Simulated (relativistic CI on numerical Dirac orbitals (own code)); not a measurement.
# Magnetism of Cf²⁺, 5f10, in a crystal field

Calculated by Dirac-Coulomb-Breit CI, separate exchange-only KLI orbitals for each configuration, model QED, valence Slater integrals scaled by 0.85, one configuration in a parametric crystal field (own radial code).

Field parameters in Wybourne normalisation; cubic f-shell fields have B⁴₄ = √(5/14) B⁴₀ and B⁶₄ = −√(7/2) B⁶₀. The field is a parameter set, without covalency.

S is read from ⟨S²⟩ = S(S + 1).

Powder χT (cm³ K mol⁻¹) by Van Vleck's formula, with temperature-independent terms:

| Field | 2 K | 5 K | 10 K | 20 K | 50 K | 100 K | 200 K | 300 K |
| --- | --- | --- | --- | --- | --- | --- | --- | --- |
| C2v, B20 = -1090, B22 = -270, B40 = 1130, B42 = -890, B44 = -660, B60 = -600, B62 = 100, B64 = 820, B66 = -190 cm⁻¹ | 2.03 | 4.96 | 8.25 | 10.5 | 11.7 | 12.4 | 13 | 13.2 |
| D3h, B20 = 1420, B40 = 110, B60 = -740, B66 = -390 cm⁻¹ | 9.02 | 9.21 | 9.54 | 10.2 | 11.7 | 12.7 | 13.2 | 13.3 |
| D3h, B20 = 300, B40 = -1340, B60 = -1110, B66 = 1130 cm⁻¹ | 1.02 | 2.55 | 4.92 | 7.6 | 10.4 | 11.9 | 12.8 | 13.1 |
| D4h, B20 = -730, B40 = -130, B44 = -1560, B60 = 50, B64 = 1160 cm⁻¹ | 1.93 | 4.73 | 7.83 | 9.9 | 11.2 | 12 | 12.8 | 13.1 |
| D4h, B20 = -780, B40 = -390, B44 = 1200, B60 = -10, B64 = 1030 cm⁻¹ | 1.38 | 3.44 | 6.29 | 9.11 | 11.5 | 12.4 | 13 | 13.2 |
| Oh, B40 = 730, B60 = 240 cm⁻¹ | 3.61 | 7.73 | 10 | 11.1 | 12.2 | 12.9 | 13.3 | 13.3 |

(1) For D3h, B20 = 1420, B40 = 110, B60 = -740, B66 = -390 cm⁻¹: what effective moment follows at 300 K?

Answers

(1) μ_eff = √(8χT) = 10.32 μB. The LS value g√(J(J + 1)) of the free ion's 5I_8 level is 10.61 μB. The level holds only 78 % of that term, so intermediate coupling accounts for much of any difference.
